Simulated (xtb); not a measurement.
xtb was given this input for TMEDA in its triplet state, an excited state (the ground state is a closed-shell singlet):
```
$ xtb mol.xyz --gfn 0 --uhf 2 --ohess --json

# file mol.xyz
24

C      2.41240000    -1.09460000     0.97750000
N      1.34980000    -0.27300000     0.44100000
C      1.86760000     0.93370000    -0.16730000
C      0.51700000    -1.04020000    -0.46510000
C     -0.68000000    -0.25830000    -1.01810000
N     -1.30650000     0.61790000    -0.04710000
C     -1.76190000    -0.09170000     1.12920000
C     -2.37730000     1.37450000    -0.65780000
H      2.98100000    -0.51240000     1.70130000
H      1.98200000    -1.95600000     1.48840000
H      3.10470000    -1.46230000     0.20110000
H      1.03490000     1.59190000    -0.39930000
H      2.44490000     0.73210000    -1.08520000
H      2.51830000     1.43740000     0.54630000
H      0.15820000    -1.91350000     0.08710000
H      1.09680000    -1.41460000    -1.33220000
H     -0.35230000     0.36710000    -1.85340000
H     -1.39960000    -0.99750000    -1.42300000
H     -0.89800000    -0.50100000     1.64530000
H     -2.26120000     0.61180000     1.79430000
H     -2.46660000    -0.90510000     0.88770000
H     -3.19590000     0.73580000    -1.03100000
H     -1.98270000     1.94980000    -1.49550000
H     -2.78580000     2.06820000     0.07570000
```

Give the zero-point energy at the level GFN0-xTB (xtb).

133.6 kcal/mol. The optimisation ended on a saddle point with one imaginary mode, not on a minimum.

What is the computed harmonic frequencies (imaginary ones negative) (GFN0-xTB)?

-64, 78, 108, 144, 159, 189, 223, 260, 305, 321, 375, 406, 424, 466, 562, 794, 830, 866, 912, 953, 984, 1010, 1020, 1029, 1037, 1057, 1064, 1085, 1132, 1141, 1233, 1263, 1291, 1305, 1326, 1330, 1354, 1360, 1385, 1391, 1397, 1416, 1420, 1425, 1432, 1434, 1444, 1451, 1452, 1499, 2073, 2419, 2487, 2968, 3001, 3015, 3026, 3044, 3068, 3100, 3106, 3109, 3115, 3120, 3143, 3150 cm⁻¹

What is the computed total energy at the end of the optimisation (GFN0-xTB)?

-27.320545 Ha
